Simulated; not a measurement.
Species: Ac5+. Configuration: [Hg] 6p3.75 7p0.25 (fractional occupations, a model configuration). All-electron calculation, scalar-relativistic Kohn-Sham, r2SCAN, spin-unpolarised, spherical densities, finite nucleus; meta-GGA in the generalised Kohn-Sham scheme; Fermi nuclear charge, rms radius 5.6697 fm. Program: a radial shooting solver on a logarithmic mesh with Libxc functionals.

Local quantities along the radius. ELF = 1/(1 + alpha^2) is the electron localisation function; alpha = (tau - tau_W)/tau_unif compares the Pauli kinetic energy density with that of the uniform gas. tau is taken from the large components.

```
   r/bohr * ELF (the largest magnitude, 1, reaches the edge; | marks zero)
0.0005659 |                                                      *
0.0007732 |                                                      *
 0.001065 |                                                      *
 0.001455 |                                                      *
 0.001987 |                                                      *
 0.002715 |                                                      *
 0.003739 |                                                      *
 0.005108 |                                                      *
 0.006978 |                                                     *
 0.009533 |                                                 *
  0.01313 |                                   *
  0.01793 |                   *
   0.0245 |                    *
  0.03374 |                                   *
   0.0461 |                                       *
  0.06297 |                          *
  0.08603 |                    *
   0.1185 |                                    *
   0.1619 |                               *
   0.2211 |                *
   0.3021 |                                    *
    0.416 |                                *
   0.5683 |                *
   0.7764 |                                   *
    1.061 |                           *
    1.461 |                      *
    1.996 |                                  *
    2.726 |      *
    3.755 *
    5.129 |*
    7.007 *
```

On this mesh the ELF has minima near r = 0.021, 0.074, 0.22, 0.57, 1.2 bohr, which separate the shells, and maxima near 0.046 (0.74), 0.14 (0.71), 0.35 (0.71), 0.78 (0.65), 2.0 (0.64).

Self-consistent cycle (total energy in hartree, residual of the potential): 1: -25643.84554, 3e+01; 2: -25677.90389, 1e+01; 3: -25688.81553, 1e+00; 4: -25689.00775, 9e-01; 5: -25689.05687, 6e-02; 6: -25689.07599, 1e-03; 7: -25689.07620, 2e-03; 8: -25689.07623, 7e-04; 9: -25689.07623, 3e-05; 10: -25689.07623, 2e-05; 11: -25689.07623, 1e-06.

Timing: the run behind this took 0.15 s of wall time on one thread of Intel Xeon Platinum 8375C. The host was shared, so the time is rough.
